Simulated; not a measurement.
Program: an electronic-structure code. Geometries: PBE0-D4/def2-TZVP. ΔE: electronic, gas phase. CCSD(T)/CBS is the MP2 limit (def2-TZVPP, def2-QZVPP) plus CCSD(T) − MP2 in def2-TZVPP, frozen cores. This one scheme is used for every species. Functionals use def2-TZVPP. B3LYP here is the variant with VWN-RPA as its local correlation; programs differ in this. One conformer a species, not always the lowest.

`OC[SiH](S)Cl` + H₂O → `O[SiH](S)Cl` + CH₃OH  (formal hydrolysis of the Si–C bond)

```tsv
level	ΔE (kcal/mol)	difference from CCSD(T)/CBS
PBE-D4	-24.4	1.9
r2SCAN-D4	-27.4	-1.1
PBE0-D4	-25.3	1.0
B3LYP-D4	-27.0	-0.7
ωB97X-V	-26.8	-0.5
ωB97M-V	-26.6	-0.3
B2PLYP	-28.5	-2.2
PBE	-25.6	0.7
r2SCAN	-27.8	-1.5
PBE0	-26.3	0.0
B3LYP	-28.9	-2.6
HF/def2-TZVPP	-32.3	-6.0
MP2/def2-TZVPP	-26.9	-0.6
SCS-MP2/def2-TZVPP	-28.0	-1.7
CCSD/def2-TZVPP	-27.5	-1.2
CCSD(T)/def2-TZVPP	-26.8	-0.5
HF/def2-QZVPP	-32.5	-6.2
MP2/def2-QZVPP	-26.7	-0.4
SCS-MP2/def2-QZVPP	-27.8	-1.5
HF/CBS(def2)	-32.5	-6.2
MP2/CBS(def2)	-26.4	-0.1
CCSD/CBS(def2)	-27.0	-0.7
CCSD(T)/CBS	-26.3	0
```

Largest T1 diagnostic among the species: 0.011.

In def2-TZVPP, CCSD(T) changes the Hartree–Fock value by +5.6 kcal/mol (the triples alone add +0.7 kcal/mol) and MP2 changes it by +5.4 kcal/mol. The D4 term adds +1.9 kcal/mol with B3LYP and +1.1 kcal/mol with PBE0; it sums over pairs of atoms, weighted by their polarisabilities, and B3LYP, whose exchange is more repulsive, gets the larger term.

CCSD(T)/CBS has its own doubt, a few kJ/mol and more with outer-core shells, so smaller differences from it don't rank the levels.

Wall times of runs on species here (3 to 10 atoms): PBE-D4/def2-TZVPP single point (4 runs), 0.25 to 3.1 s each on 2 to 4 threads; r2SCAN-D4/def2-TZVPP single point (4 runs), 0.45 to 6.5 s each on 2 to 4 threads; MP2/def2-QZVPP single point (2 runs), 19 to 25 s each on 2 to 4 threads; CCSD(T)/def2-QZVPP single point (2 runs), 1.4 to 87 s each on 2 threads. The processor was Arm Neoverse V1 (where recorded). Some hosts were shared, and the program was a development build.
